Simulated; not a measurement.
Consider the ligand exchange at the Si–C bond: `C#CC(=C)[SiH3]` + `[OH][Mg][Cl]` → `[SiH3][O][Mg][Cl]` + `C#CC=C`.

Computed with an electronic-structure code on PBE0-D4/def2-TZVP structures; ΔE is electronic, products minus reactants. CCSD(T)/CBS adds triple-zeta CCSD(T) − MP2 to the extrapolated MP2 energy (def2 sets, frozen cores). Functionals use def2-TZVPP. B3LYP here is the variant with VWN-RPA as its local correlation; programs differ in this. For Mg outer-core shells are correlated without core-valence functions, which leaves a few kJ/mol of doubt a bond. Each species was taken in one conformer, which may not be the lowest.

**Question.** Is it downhill or uphill in electronic energy at CCSD(T)/CBS, and by how much? (Estimate.)

**Answer.** The program gave: Downhill: ΔE = -1.24 eV.

**Question.** What do these levels give: PBE-D4, PBE0-D4, r2SCAN, PBE0, B3LYP, MP2/def2-TZVPP, CCSD(T)/def2-TZVPP, HF/def2-QZVPP, SCS-MP2/def2-QZVPP, HF/CBS(def2), MP2/CBS(def2), CCSD/CBS(def2)? (Best estimate.)

**Answer.** The calculation gave: PBE-D4 -1.08, PBE0-D4 -1.14, r2SCAN -1.22, PBE0 -1.18, B3LYP -1.28, MP2/def2-TZVPP -1.21, CCSD(T)/def2-TZVPP -1.24, HF/def2-QZVPP -1.49, SCS-MP2/def2-QZVPP -1.28, HF/CBS(def2) -1.49, MP2/CBS(def2) -1.21, CCSD/CBS(def2) -1.28 eV.

Largest T1 diagnostic among the species: 0.013.

In def2-TZVPP, CCSD(T) changes the Hartree–Fock value by +0.23 eV (the triples alone add +0.04 eV) and MP2 changes it by +0.25 eV. From PBE to PBE0 (25 % exact exchange), in def2-TZVPP and without D4, ΔE moves by −0.06 eV.

Wall times of runs on species here (4 to 11 atoms): PBE-D4/def2-TZVPP single point (4 runs), 0.6 to 4.2 s each on 2 to 4 threads; PBE0-D4/def2-TZVP relaxation (4 runs), 6.5 to 48 s each on 2 to 4 threads; CCSD(T)/def2-QZVPP single point, 20 s on 4 threads; PBE0-D4/def2-TZVP vibrational analysis (3 runs), 8.5 s to 2.6 min each on 2 to 4 threads. They ran on various Arm Neoverse and Intel Xeon processors (where recorded). Some hosts were shared, and the program was a development build.
